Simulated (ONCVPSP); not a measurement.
**An odd input for ONCVPSP 4.0.1 (At (Z = 85))**

Command:

```bash
oncvpspr.x < At.dat > At.out
```

Input:

```
# ATOM AND REFERENCE CONFIGURATION
# atsym  z   nc   nv     iexc    psfile
  At 85.00   12    3        3      upf
#
#   n    l    f
    1    0    2.00
    2    0    2.00
    2    1    6.00
    3    0    2.00
    3    1    6.00
    3    2   10.00
    4    0    2.00
    4    1    6.00
    4    2   10.00
    4    3   14.00
    5    0    2.00
    5    1    6.00
    5    2   10.00
    6    0    2.00
    6    1    3.50
#
# PSEUDOPOTENTIAL AND OPTIMIZATION
# lmax
    2
#
#   l,   rc,      ep,       ncon, nbas, qcut
    0    1.65    0.00    6    8    3.10
    1    1.75    0.00    4    8    4.00
    2    1.10    0.00    3    6    8.10
#
# LOCAL POTENTIAL
# lloc, lpopt,  rc(5),   dvloc0
    4    5    0.70    0.00
#
# VANDERBILT-KLEINMAN-BYLANDER PROJECTORs
# l, nproj, debl
    0    2    3.40
    1    2    0.50
    2    2    0.90
#
# MODEL CORE CHARGE
# icmod, fcfact, rcfact
    0    0.00    0.00
#
# LOG DERIVATIVE ANALYSIS
# epsh1, epsh2, depsh
   -3.00    5.00    0.02
#
# OUTPUT GRID
# rlmax, drl
    6.00    0.01
#
# TEST CONFIGURATIONS
# ncnf
    4
# nvcnf
#   n    l    f
    3
    5    2   10.00
    6    0    2.00
    6    1    5.00
#
    3
    5    2   10.00
    6    0    2.00
    6    1    4.00
#
    3
    5    2   10.00
    6    0    2.00
    6    1    3.00
#
    3
    5    2    9.00
    6    0    2.00
    6    1    5.00
#
```

This is an input that runs to its end, with one change: ncon of l = 0 set to 6. The unchanged file is no sound one. Note: ghosts flagged at negative energy: s at -723.6 eV, s at -50.8 eV, p3/2 at -105.6 eV, p1/2 at -373.5 eV; GHOST(+) flagged for p1/2 at 54.6 eV, p3/2 at 105.1 eV. A true bound ghost makes a file unfit for plane-wave use.

Problem. How does the run end?

Solution. The program refuses the input: "test_data: must have 3 <= ncon <= 5, l= 0".

```
ONCVPSP  (Optimized Norm-Conservinng Vanderbilt PSeudopotential)
relativistic version 4.0.1

test_data: must have 3 <= ncon <= 5, l=   0
test_data: must have ncon+3 <= nbas <= ncon+5, l=   0
 for nproj=2
ERROR: test_data found   2 ERROR; stopping
```
